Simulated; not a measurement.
Level of theory: B3LYP-D3(BJ)/def2-TZVP. No frequencies were computed at this level.

Input:
```yaml
crystal:
  periodic: [false, false, false]
  atoms:
    - { symbol: S, position_ang: [2.814263, -0.764058, 0.741886] }
    - { symbol: C, position_ang: [1.510178, -0.225852, -0.056824] }
    - { symbol: C, position_ang: [0.169039, -0.225387, 0.484135] }
    - { symbol: C, position_ang: [-0.779479, 0.896569, 0.101103] }
    - { symbol: C, position_ang: [-1.003197, -0.460108, -0.451558] }
    - { symbol: H, position_ang: [1.629416, 0.163985, -1.064912] }
    - { symbol: H, position_ang: [0.090907, -0.621598, 1.488597] }
    - { symbol: H, position_ang: [-0.39926, 1.664551, -0.555118] }
    - { symbol: H, position_ang: [-1.435148, 1.263629, 0.874981] }
    - { symbol: H, position_ang: [-0.779027, -0.636289, -1.492556] }
    - { symbol: H, position_ang: [-1.81769, -1.055444, -0.069733] }
basis:
  gaussian: { orbitals: def2-tzvp }
hamiltonian:
  xc: b3lyp
  dispersion: d3bj
relax:
  max_steps: 150
```

Output:

```
Functional definition: B3LYP
1255 factors; their error is unknown
mean field evaluation 1: about -15069.3000 eV, gradient 7.3e1 eV
mean field evaluation 2: about -15042.5754 eV, gradient 1.2e2 eV
mean field evaluation 4: about -15082.1464 eV, gradient 9.2e0 eV
mean field evaluation 8: about -15082.3554 eV, gradient 1.5e-1 eV
mean field evaluation 16: about -15082.3462 eV, gradient 1.0e-3 eV
mean field -15082.34616100 eV, -554.2659982353 hartree, gradient 2.1e-5 eV, S^2 0.000000; 0 other end points of the search recorded, 0 dependent functions left out
reference -15082.34641894 eV, -554.2660077146 hartree; 23, 23 occupied and 174, 174 virtual orbitals, 1255 factors
relax step   1: F+E_penalty+E_count = -15082.76493614 eV  Δ(F+E_penalty+E_count) = +0.000e0 eV  max|allowed force component| = 2.729e-1 eV/Å  Δτ_max = 0.0000 Å  (31 SCF iters, accepted)
these checks for a lower state are left out or cut short: starts, cluster_reference, orbital_swaps, neighbouring_geometries, increment
1255 factors; their error is unknown
mean field -15082.35579938 eV, -554.2663524392 hartree, gradient 1.0e-5 eV, S^2 0.000000; 0 other end points of the search recorded, 0 dependent functions left out
reference -15082.35605756 eV, -554.2663619273 hartree; 23, 23 occupied and 174, 174 virtual orbitals, 1255 factors
relax step   2: F+E_penalty+E_count = -15082.77369536 eV  Δ(F+E_penalty+E_count) = -8.759e-3 eV  max|allowed force component| = 1.360e-1 eV/Å  Δτ_max = 0.0229 Å  (34 SCF iters, accepted)
these checks for a lower state are left out or cut short: starts, cluster_reference, orbital_swaps, neighbouring_geometries, increment
1255 factors; their error is unknown
mean field evaluation 32: about -15082.3588 eV, gradient 1.0e-2 eV
mean field -15082.35881787 eV, -554.2664633667 hartree, gradient 1.0e-5 eV, S^2 0.000000; 0 other end points of the search recorded, 0 dependent functions left out
reference -15082.35907603 eV, -554.2664728541 hartree; 23, 23 occupied and 174, 174 virtual orbitals, 1255 factors
relax step   3: F+E_penalty+E_count = -15082.77635246 eV  Δ(F+E_penalty+E_count) = -2.657e-3 eV  max|allowed force component| = 4.265e-2 eV/Å  Δτ_max = 0.0243 Å  (33 SCF iters, accepted)
these checks for a lower state are left out or cut short: starts, cluster_reference, orbital_swaps, neighbouring_geometries, increment
1255 factors; their error is unknown
mean field -15082.35871570 eV, -554.2664596120 hartree, gradient 1.0e-5 eV, S^2 0.000000; 0 other end points of the search recorded, 0 dependent functions left out
reference -15082.35897375 eV, -554.2664690954 hartree; 23, 23 occupied and 174, 174 virtual orbitals, 1255 factors
relax step   4: F+E_penalty+E_count = -15082.77639175 eV  Δ(F+E_penalty+E_count) = -3.928e-5 eV  max|allowed force component| = 2.150e-2 eV/Å  Δτ_max = 0.0031 Å  (35 SCF iters, accepted)
these checks for a lower state are left out or cut short: starts, cluster_reference, orbital_swaps, neighbouring_geometries, increment
1255 factors; their error is unknown
mean field -15082.35873635 eV, -554.2664603709 hartree, gradient 1.0e-5 eV, S^2 0.000000; 0 other end points of the search recorded, 0 dependent functions left out
reference -15082.35899441 eV, -554.2664698546 hartree; 23, 23 occupied and 174, 174 virtual orbitals, 1255 factors
relax step   5: F+E_penalty+E_count = -15082.77641477 eV  Δ(F+E_penalty+E_count) = -2.302e-5 eV  max|allowed force component| = 2.477e-3 eV/Å  Δτ_max = 0.0012 Å  (35 SCF iters, accepted)
1255 factors; their error is unknown
mean field evaluation 64: about -15082.3680 eV, gradient 4.9e-2 eV
mean field -15082.35873635 eV, -554.2664603709 hartree, gradient 1.0e-5 eV, S^2 0.000000; 1 other end points of the search recorded, 0 dependent functions left out
reference -15082.35899441 eV, -554.2664698546 hartree; 23, 23 occupied and 174, 174 virtual orbitals, 1255 factors
Total energy: -15082.77667283 eV, -554.2818192535 hartree
Atom 0 at     2.849459    -0.758525     0.710235 Å, force     0.000730    -0.000939     0.001961 eV/Å
Atom 1 at     1.512896    -0.232625    -0.040935 Å, force     0.001614     0.000674    -0.001706 eV/Å
Atom 2 at     0.164862    -0.230794     0.500205 Å, force    -0.002477     0.000254     0.000500 eV/Å
Atom 3 at    -0.779356     0.898740     0.095600 Å, force     0.002311     0.000496    -0.000634 eV/Å
Atom 4 at    -1.002772    -0.457960    -0.456901 Å, force     0.001217    -0.000934    -0.000665 eV/Å
Atom 5 at     1.590085     0.167494    -1.055468 Å, force    -0.001196     0.001136    -0.001800 eV/Å
Atom 6 at     0.061637    -0.621934     1.502592 Å, force    -0.000387    -0.000418     0.000980 eV/Å
Atom 7 at    -0.380194     1.662424    -0.557767 Å, force    -0.000305     0.000176     0.000471 eV/Å
Atom 8 at    -1.437895     1.264892     0.870623 Å, force    -0.000398    -0.000287     0.000155 eV/Å
Atom 9 at    -0.759111    -0.638753    -1.494874 Å, force    -0.000516    -0.000188     0.000461 eV/Å
Atom 10 at    -1.819609    -1.052960    -0.073311 Å, force    -0.000595     0.000031     0.000276 eV/Å
Dipole moment:    -0.643434     0.184060    -0.191805 e Å
```

Cost: very roughly 50 core-seconds.
